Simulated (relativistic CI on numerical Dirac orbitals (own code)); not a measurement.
Computed by Dirac-Coulomb-Breit CI, KLI orbitals optimised for each configuration, QED by a radiative potential, unscaled Slater integrals (own radial code, finite nucleus).

The strongest absorption lines from the ground level of an ion, among the configurations computed and to levels below about 302 eV (vacuum wavelength in nm, gf): 5.0019 (14), 5.0645 (4.7), 5.1243 (0.68), 5.1397 (2.3), 5.5052 (1.2), 6.2380 (1), 6.2427 (1.3), 6.3662 (1.3).

Q: Which ion is it?
A. Fl43+
B. Hs35+
C. Hs39+
D. Hs37+

A: D. Hs37+ has 71 electrons and the ground level 5s2 5p6 5d3 2D_3/2; the strongest line goes to 5s2 5p6 5d2 5f 2F°_5/2. The pattern of lines fixes the number of electrons, and along that sequence the line energies rise steadily with the charge (about as its square where n changes within one kind of shell, about linearly where n is kept but much faster in heavy ions where fine structure, which grows about as Z⁴, sets the gap, and irregularly where shells cross), which fixes Z. Configurations outside the model, such as inner-shell arrays, can give stronger lines. At this charge energies of transitions that change n are usually good to better than 1 %, and those within a shell (Δn = 0) to a few per cent. Terms inside the open d or f shell come out 10 to 20 % too wide with unscaled integrals.

LS names give the leading component of a level, which can be under half, so a name can repeat, a term be missing and a line seem to break the LS rules.

Run time: the run behind this needed 3.7 s (wall time) on one thread of Intel Xeon Platinum 8375C (Ice Lake). The host was shared with other jobs.
